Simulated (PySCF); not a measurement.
CF3, charge +1, singlet, geometry from GFN2-xTB (a state made from the parent by changing its charge). Base run: HF/6-31G* (PySCF).

Here is a job for PySCF.
```python
from pyscf import gto, scf

mol = gto.M(
    atom='''
F    -0.608797    1.076660    0.030870
C    -0.000000    0.000000    0.000000
F    -0.628327   -1.064923   -0.043900
F     1.237124   -0.011736    0.013030
''',
    basis='6-31g*',
    charge=1,
    spin=0,
    verbose=4,
)

mf = scf.RHF(mol)
mf.kernel()
mo_i, mo_e, stable_i, stable_e = mf.stability(internal=True, external=True, return_status=True, nroots=6, tol=1e-6)
print('internally stable:', stable_i, ' externally stable:', stable_e)
if not stable_e:
    umf = mf.to_uhf() if not hasattr(mf, 'xc') else mf.to_uks()
    umf.scf_summary = {}
    umf.kernel(umf.make_rdm1(mo_e, umf.mo_occ))
mf.analyze()
```

The bond that is stretched is that between atoms 1 and 2. A test that says stable can miss a lower solution.

Variants of this job, named by their change:

```tsv
change	ΔE vs base (eV)	<S^2>	E after following the instability (Eh)	<S^2> there	HOMO-LUMO gap (eV)	stability test says	outcome
base	0.00	0.000	-	-	22.36	stable	converged
bond × 1.25	2.23	0.000	-	-	20.06	stable	converged
bond × 1.5	5.02	0.000	-335.65564	0.66	16.50	external instability	converged
bond × 1.8	7.64	0.000	-335.64434	0.93	11.74	external instability	converged
bond × 2.2	9.92	0.000	-335.64230	1.00	8.02	external instability	converged
bond × 3.0	-	-	-	-	-	-	not converged
```

Where a bond breaks into two radicals, a solution with restricted orbitals usually stops being the lowest and lies too high; an unrestricted one lies lower at the price of spin contamination, which <S^2> shows.
